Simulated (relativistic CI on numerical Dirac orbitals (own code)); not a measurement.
# Inner-shell lines of Pd XVI

These numbers are calculated, not measured: Dirac-Coulomb-Breit CI, orbitals from a KLI potential per configuration, QED by a radiative potential, unscaled Slater integrals (own radial code, finite nucleus).

Configurations in the expansion (outside the closed core [Ne] 3s2 3d10): 3p6 4s2 4p, 3p5 4s2 4p 4d, 3p5 4s2 4p 5s, 3p5 4s2 4p 5d, 3p6 4s 4p2, 3p5 4s 4p2 5s. Levels of other configurations are missing.

The table holds the strongest lines. The upper levels have an inner-shell vacancy. Auger decay, open to those above the ionisation limit, is not computed, and radiative decays to configurations outside the model are missing too. Absolute energies can be off by a few tenths of a per cent, and with unscaled integrals term splittings come out 10 to 25 % too wide, so close lines can change order. LS names give the leading component, which can be well under half, for lower levels too. Brackets number the levels in order of energy.

```csv
E (eV),Upper,Lower,A (s⁻¹),gA (s⁻¹)
594.72,3p5 4s2 4p 4d 2D_5/2 [30],3p6 4s2 4p 2P°_3/2 [2],9.56e+11,5.74e+12
594.91,3p5 4s2 4p 4d 2D_3/2 [18],3p6 4s2 4p 2P°_1/2 [1],1.12e+12,4.46e+12
595.85,3p5 4s2 4p 4d 2D_5/2 [34],3p6 4s2 4p 2P°_3/2 [2],7.78e+11,4.67e+12
596.38,3p5 4s2 4p 4d 2P_1/2 [19],3p6 4s2 4p 2P°_1/2 [1],1.28e+12,2.56e+12
596.96,3p5 4s2 4p 4d 2D_3/2 [22],3p6 4s2 4p 2P°_1/2 [1],1.32e+12,5.29e+12
598.59,3p5 4s2 4p 4d 2P_1/2 [25],3p6 4s2 4p 2P°_1/2 [1],1.48e+12,2.96e+12
599.14,3p5 4s2 4p 4d 4P_3/2 [42],3p6 4s2 4p 2P°_3/2 [2],1.43e+12,5.71e+12
599.56,3p5 4s2 4p 4d 4P_1/2 [43],3p6 4s2 4p 2P°_3/2 [2],1.94e+12,3.88e+12
600.95,3p5 4s2 4p 4d 2D_3/2 [45],3p6 4s2 4p 2P°_3/2 [2],1.17e+12,4.70e+12
613.18,3p5 4s2 4p 4d 2D_3/2 [50],3p6 4s2 4p 2P°_1/2 [1],6.42e+11,2.57e+12
621.98,3p5 4s2 4p 4d 2F_5/2 [61],3p6 4s2 4p 2P°_3/2 [2],6.44e+11,3.86e+12
623.72,3p5 4s2 4p 4d 2D_3/2 [55],3p6 4s2 4p 2P°_1/2 [1],1.25e+12,5.02e+12
626.83,3p5 4s2 4p 4d 4P_1/2 [69],3p6 4s2 4p 2P°_3/2 [2],1.51e+12,3.01e+12
627.23,3p5 4s2 4p 4d 4P_3/2 [70],3p6 4s2 4p 2P°_3/2 [2],1.06e+12,4.26e+12
628.02,3p5 4s2 4p 4d 4D_1/2 [59],3p6 4s2 4p 2P°_1/2 [1],1.51e+12,3.02e+12
635.10,3p5 4s2 4p 4d 2D_5/2 [75],3p6 4s2 4p 2P°_3/2 [2],4.82e+11,2.89e+12
725.08,3p5 4s2 4p 5d 2P_1/2 [126],3p6 4s2 4p 2P°_1/2 [1],1.74e+12,3.48e+12
725.17,3p5 4s2 4p 5d 2D_3/2 [128],3p6 4s2 4p 2P°_1/2 [1],1.25e+12,4.98e+12
725.24,3p5 4s2 4p 5d 2P_3/2 [158],3p6 4s2 4p 2P°_3/2 [2],1.31e+12,5.25e+12
725.24,3p5 4s2 4p 5d 2D_5/2 [159],3p6 4s2 4p 2P°_3/2 [2],9.54e+11,5.72e+12
```

Time and hardware: the run behind this needed 0.37 s of wall time on one thread (processor not recorded).
